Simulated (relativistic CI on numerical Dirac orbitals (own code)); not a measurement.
**What each ingredient does to the levels of Hs61+**

Base calculation: Dirac-Coulomb-Breit CI, separate exchange-only KLI orbitals for each configuration, model QED (radiative potential, 1s self-energy scaled to tabulated hydrogen-like ionisation energies), unscaled Slater integrals.

Configurations in the expansion (outside the closed core [Ar] 3d10): 4s²4p⁶4d¹⁰4f, 4s²4p⁶4d⁹4f², 4s²4p⁵4d¹⁰4f², 4s²4p⁶4d¹⁰5s, 4s²4p⁶4d¹⁰5p, 4s4p⁶4d¹⁰4f², 4s²4p⁶4d⁹4f5s, 4s²4p⁶4d¹⁰5d, 4s²4p⁶4d⁹4f5p, 4s²4p⁶4d¹⁰5f, 4s²4p⁶4d¹⁰5g, 4s²4p⁵4d¹⁰4f5s, 4s²4p⁶4d¹⁰6s, 4s²4p⁶4d⁹4f5f, 4s²4p⁶4d¹⁰6p, 4s²4p⁶4d¹⁰6d, 4s²4p⁶4d¹⁰6f, 4s4p⁶4d¹⁰5s², 4s²4p⁶4d¹⁰7s, 4s²4p⁶4d¹⁰7p, 4s4p⁶4d¹⁰4f5p, 4s4p⁶4d¹⁰5s5d, 4s²4p⁶4d¹⁰8s, 4p⁶4d¹⁰4f³, 4p⁶4d⁹4f⁴, 4p⁵4d¹⁰4f⁴, 4p⁶4d⁹4f³5s. Double excitations out of closed p, d and f shells are left out; levels of such configurations are missing from the list, as are those of other unlisted configurations, and high levels can miss mixing partners. These lack a partner that the ground configuration has and come out too high: 4s²4p⁶4d⁹4f5p, 4s²4p⁵4d¹⁰4f5s, 4s²4p⁶4d⁹4f5f.

Variants: (1) non-relativistic limit. Shifts of the energy above 4s²4p⁶4d¹⁰4f ²F°5/2, in eV, for the lowest level and the first level of each name with at least 55 % of one term (blank where a level changes its place among those of its configuration and J or its character, or is not in the variant):

```tsv
Level	Base	Δ(1)
4s²4p⁶4d¹⁰4f ²F°5/2	0.000	0.000
4s²4p⁶4d¹⁰4f ²F°7/2	38.307	-38.307
4s²4p⁶4d⁹4f² ⁴F3/2	364.584	-15.262
4s²4p⁶4d⁹4f² ⁴K15/2	404.605	-46.473
4s²4p⁶4d⁹4f² ²L17/2	412.030	
4s²4p⁶4d⁹4f² ²D3/2	413.591	-50.544
4s²4p⁶4d⁹4f² ²K15/2	426.179	-60.193
4s²4p⁶4d⁹4f² ²I13/2	428.157	
4s²4p⁶4d⁹4f² ⁴K17/2	442.692
```

At this charge energies of transitions that change n are usually good to better than 1 %, and those within a shell (Δn = 0) to a few per cent.

Ionisation energy from the two ground configurations alone: base 3873.65 eV.

LS names give the leading component of a level, which can be under half, so a name can repeat, a term be missing and a line seem to break the LS rules.

Run times: of two timed runs behind this, the shorter needed 2.4 s of wall time and the longer 4.6 s, on one thread of Intel Xeon Platinum 8375C (Ice Lake). The hosts were shared with other jobs.
